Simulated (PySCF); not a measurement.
# Telling isomers of C$_{8}$H$_{5}$F$_{2}$N$_{3}$ apart by NMR

Theoretical values (PySCF): NMR shieldings at PBE0/pcSseg-1/GIAO, coordinates at the GFN2-xTB level. Non-relativistic, no solvent model, one averaged value for each set of equivalent atoms, one conformer.

δ = σ(ref) − σ, references computed at the same level: 1H, 13C against TMS. Splittings of carbon signals by F and P are missing where no couplings were computed. Where no couplings were computed, multiplicities follow the n + 1 count of equivalent neighbours, and m marks all less simple cases (inequivalent or close neighbours, rings, F or P nearby). Shifts are as computed. Against solution values, carbons near 30 ppm lie about +3 ppm off and those near 130 ppm about +5 ppm. Of 1211 compounds with measured shifts, 218 miss one by over three times the rms of a fit or turn the order of signals round; such compounds aren't used in these exercises.

(1) Tabulate the signals of `Fc1ccc(-n2ncnc2F)cc1`, `Fc1cccc(-n2ncc(F)n2)c1`, `Fc1ccccc1-n1ncnc1F` and their relative energies.

(2) What is the quickest way to tell Fc1cccc(-n2ncc(F)n2)c1 from Fc1ccccc1-n1ncnc1F?

(3) What is the quickest way to tell Fc1ccc(-n2ncnc2F)cc1 from Fc1cccc(-n2ncc(F)n2)c1?

(4) What is the quickest way to tell Fc1ccc(-n2ncnc2F)cc1 from Fc1ccccc1-n1ncnc1F?

## Answers

(1) 
| SMILES | carbon types | δC | δH | E rel. (kcal/mol) |
| --- | --- | --- | --- | --- |
| Fc1ccc(-n2ncnc2F)cc1 | 3×C 5×CH | 171.3, 165.6, 151.4, 136.3, 125.8, 122.5 | 8.47 (m, 2H), 7.76 (m, 1H), 7.52 (m, 2H) | 0.0 |
| Fc1cccc(-n2ncc(F)n2)c1 | 3×C 5×CH | 173.5, 173.2, 144.9, 136.4, 125.3, 120.6, 118.7, 110.9 | 8.37 (m, 1H), 8.26 (d, 1H), 7.77 (m, 1H), 7.50 (m, 1H), 7.29 (m, 1H) | 11.9 |
| Fc1ccccc1-n1ncnc1F | 3×C 5×CH | 166.1, 164.0, 153.4, 135.5, 133.4, 130.2, 129.3, 123.0 | 8.23 (m, 1H), 7.83 (m, 1H), 7.73 (m, 1H), 7.63 (m, 1H), 7.63 (m, 1H) | 2.5 |

Energies are electronic energies at PBE0/pcSseg-1 on these geometries, without zero-point or thermal terms, each for the one conformer computed, which needn't be the lowest.

(2) Both give the same number of carbon signals, with the same numbers of each carbon type, so the positions decide. The first has an aromatic carbon bearing nitrogen (C) at 144.9 ppm, the second an aromatic CH between two ring heteroatoms at 153.4 ppm. Their most deshielded carbons lie at 173.5 and 166.1 ppm.

(3) Count the carbon signals: 6 against 8. The first has an aromatic CH between two ring heteroatoms at 151.4 ppm, the second an aromatic CH at 110.9 ppm. Their most deshielded carbons lie at 171.3 and 173.5 ppm.

(4) Count the carbon signals: 6 against 8. The first has an aromatic carbon bearing nitrogen (C) at 136.3 ppm, the second an aromatic CH at 135.5 ppm. Their most deshielded carbons lie at 171.3 and 166.1 ppm.

Cost: 3 timed runs behind this (PBE0/pcSseg-1 NMR shielding; inputs of 18 atoms) needed 52 to 55 s of wall time each, on one thread of Arm Neoverse V1. The hosts were shared with other jobs, which can slow a run.
